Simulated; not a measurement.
cis-[TiBr2(acac)2]- (C10H14Br2O4Ti⁻). Total charge -1; doublet. Geometry r2SCAN-D4/def2-SVP, basis def2-TZVP.

```
run  HOMO (eV)  LUMO (eV)
  A      -0.07       0.70
  B      -1.19       1.59
  C       0.10       0.63
  D      -3.61       3.52
```

Single mean-field runs in def2-TZVP are fitted with def2-universal-jkfit. Another isomer (doublet) lies 0.24 eV lower at PBE0-D4/def2-TZVP; other spin states weren't run for this one.

HOMO and LUMO are taken over both spins.

The runs used PBE, PBE0, r2SCAN, ωB97M-V. Estimate which is which.

A r2SCAN (0 % exact exchange); B PBE0 (25 % exact exchange); C PBE (0 % exact exchange); D ωB97M-V (range-separated). Exact exchange lowers occupied and raises empty levels; among semilocal functionals meta-GGAs tend to open the gap a little, and such runs are hard to tell apart. The gap grows from 0.52 eV (PBE) to 7.14 eV (ωB97M-V). At PBE-D4/def2-TZVP the highest occupied level of the charge -1 doublet lies above zero (up to 0.10 eV). The electron is either unbound and held by the finite basis, or the level is raised by self-interaction error.

Timing: 4 timed runs behind this (inputs of 31 atoms) took 4.6 to 18 s of wall time each, on one NVIDIA H100 GPU, with 4 threads of AMD EPYC 7R13. The hosts and some GPUs were shared, so the times are rough. The program was a development build.
